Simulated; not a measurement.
Someone proposes this structure and relaxes it. YH3, start shape: T-shaped.

```xyz
4

Y     -0.5568     0.0000     0.0000
H     -0.5568     0.0000     2.2274
H     -0.5568     0.0000    -2.2274
H      1.6705     0.0000     0.0000
```
Charge 0, spin multiplicity 1.

Method: PBE/def2-TZVP with def2 ECPs, restricted.

After 7 energy evaluations the energy has fallen by 31.6 kcal/mol and the intended bonds are there, in a shape that is trigonal planar. The end point (D3h): first-order saddle, 224i cm⁻¹. The lowest imaginary mode moves mainly H2, H3, H4.
Pushed off the saddle, the structure relaxes by a further 0.87 kcal/mol and now the bonds are those of the previous point, in a shape that is pyramidal, angles summing to 339° (now against before: another conformation or arrangement). The end point (C3v): minimum.

Final geometry:
```xyz
4

Y      0.0000    -0.2553     0.0000
H     -0.9500     0.2828     1.6455
H     -0.9500     0.2828    -1.6455
H      1.9002     0.2828     0.0000
```

Bonds are judged by distance (1.2 times the sum of covalent radii, 1.32 for bridging hydrogen, 1.5 where pieces are held stiffly; atoms across a flat four-ring of two O, N, S or halogen bridges, and doubly bridged s-block atoms, are not joined).
